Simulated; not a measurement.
CH3BO (SMILES B.[C-]#[O+]) moved off its minimum; all values from the program, cores frozen in correlated methods.
(charge 0, multiplicity 1)
```xyz
6

B     -1.27887    -0.08477    -0.41998
H     -1.85653    -0.60387     0.59571
H     -1.64933     0.96776    -0.73696
H     -1.20136    -0.95811    -1.33654
O      1.17894     0.11072     0.41973
C      0.21792     0.00363     0.11725
```

Forces at MP2/cc-pVTZ (eV/Å):

```tsv
atom	Fx	Fy	Fz
B1	-0.012	-2.797	0.790
H2	0.523	0.670	-1.067
H3	-0.085	0.853	-0.166
H4	0.012	0.961	0.851
O5	21.067	2.089	6.819
C6	-21.504	-1.777	-7.228
```

Give the forces (eV/Å), the total energy and the dipole at CCSD(T)/cc-pVTZ.


```tsv
atom	Fx	Fy	Fz
B1	-0.083	-2.743	0.747
H2	0.461	0.619	-0.971
H3	-0.116	0.923	-0.190
H4	0.012	0.878	0.763
O5	20.784	2.060	6.728
C6	-21.057	-1.738	-7.077
```
Energy -139.6848 hartree, dipole 2.76 D.
